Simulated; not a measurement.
Start from `[Cl][Al]1[CH2][SiH2]1` and change one atom or group to get `[GeH3][Al]1[CH2][SiH2]1`.

PBE0-D4/def2-TZVP geometries, multiplicity 1.

Scalar relativity is left out up to krypton.

| property | `[Cl][Al]1[CH2][SiH2]1` |
| --- | --- |
| LUMO energy (B3LYP/def2-TZVPP) / eV | -1.85 |
| HOMO energy (PBE0/def2-TZVPP) / eV | -6.33 |
| HOMO–LUMO gap (B3LYP/def2-TZVPP) / eV | 4.30 |
| HOMO energy (ωB97M-V/def2-TZVPP) / eV | -8.29 |
| HOMO–LUMO gap (PBE/def2-TZVPP) / eV | 2.86 |
| LUMO energy (PBE/def2-TZVPP) / eV | -2.46 |

**Question.** What does the change do to each property? (Best estimate.)

**Answer.** The program gave:
```tsv
property	`[GeH3][Al]1[CH2][SiH2]1`	shift
LUMO energy (B3LYP/def2-TZVPP) / eV	-2.25	-0.40
HOMO energy (PBE0/def2-TZVPP) / eV	-5.96	0.37
HOMO–LUMO gap (B3LYP/def2-TZVPP) / eV	3.54	-0.76
HOMO energy (ωB97M-V/def2-TZVPP) / eV	-7.88	0.41
HOMO–LUMO gap (PBE/def2-TZVPP) / eV	2.19	-0.67
LUMO energy (PBE/def2-TZVPP) / eV	-2.84	-0.38
```

With PBE0 the HOMO rises by 0.37 eV and the LUMO falls by 0.40 eV, so the gap narrows by about 0.77 eV. PBE moves the HOMO by 0.30 eV and ωB97M-V by 0.41 eV.

B3LYP here is the variant with VWN-RPA as its local correlation; programs differ in this.

Positive LUMOs are unbound, so they and the gaps depend on the basis.

Wall times of runs on species here (8 to 11 atoms): PBE0-D4/def2-TZVPP single point (2 runs), 4.4 to 4.5 s each on 2 to 4 threads; B97M-V/def2-TZVPP single point, 13 s on 2 threads; PBE0-D4/def2-TZVP relaxation (2 runs), 63 to 66 s each on 2 to 4 threads; PBE0-D4/def2-TZVP vibrational analysis, 2.4 min on 2 threads. The processor was Arm Neoverse V1. The hosts were shared, so the times are rough. The program was a development build.
